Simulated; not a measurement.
Reactions of `OC1=C[Se]1`.

Isolated molecules relaxed with PBE0-D4/def2-TZVP; ΔE leaves out vibrations. CBS: MP2 limit from def2 TZ/QZ plus the TZ coupled-cluster correction, frozen cores. This one scheme is used for every species, atoms too. No spin–orbit coupling; open shells (•) take unrestricted orbitals. Spin–orbit coupling would lower the free atoms: a little for C, O; clearly for Se. For Se outer-core shells are correlated without core-valence functions, so the limit isn't a true one: a few kJ/mol of doubt a bond, and 10 to 20 or more in all where bonds break to atoms. Scalar relativity is left out up to krypton. Each species was taken in one conformer, which may not be the lowest.

Problem. Order these by ΔE at CCSD(T)/CBS, lowest first. (Estimate.)
A. `OC1=C[Se]1` → 2 C• + 2 H• + O• + Se•
B. `OC1=C[Se]1` + H₂ → `C1=C[Se]1` + H₂O
C. `OC1=C[Se]1` → `OC#C[SeH]`
D. `OC1=C[Se]1` + H–F → `FC1=C[Se]1` + H₂O

Solution. B (-91.9 kJ/mol), C (-7.2 kJ/mol), D (+42.4 kJ/mol), A (+2249.2 kJ/mol).

Largest T1 diagnostic: 0.012, for `FC1=C[Se]1`.

Wall times of runs on species here: PBE0-D4/def2-TZVP vibrational analysis (7 runs), 0.15 to 73 s each. They ran on 2 threads of various AMD EPYC, Arm Neoverse and Intel Xeon processors (where recorded). Some shared hosts; development build.
